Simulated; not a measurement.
The lithium ion Li2+, configuration 1s0.5 2s0.5 (fractional occupations, a model configuration). All-electron calculation, non-relativistic Kohn-Sham, LDA (Slater exchange, Perdew-Wang correlation), spin-polarised, spherical densities, point nucleus; open shells are filled with parallel spins first. Program: a radial shooting solver on a logarithmic mesh with Libxc functionals.

Normalised radial functions P(r) = r R(r), r in bohr:

```
   r/bohr * 1s up (the largest magnitude, 1.28, reaches the edge; | marks zero)
  0.04455 |                 *
  0.05529 |                    *
  0.06862 |                        *
  0.08585 |                             *
   0.1066 |                                  *
   0.1322 |                                       *
   0.1641 |                                            *
   0.2037 |                                                 *
   0.2528 |                                                    *
   0.3138 |                                                      *
   0.3925 |                                                     *
   0.4872 |                                                 *
   0.6046 |                                           *
   0.7504 |                                  *
   0.9314 |                        *
    1.156 |               *
    1.435 |       *
    1.795 |   *
    2.228 |*
    2.765 *
    3.431 *
    4.258 *
    5.285 *
    6.559 *
    8.206 *
    10.18 *
    12.64 *
    15.69 *
```

1s up: eigenvalue -113.56 eV, 0 radial nodes, <r> = 0.493 bohr, 90 % of the charge inside 0.876 bohr.

Time and hardware: the calculation behind this took 0.08 s on one thread (processor not recorded).
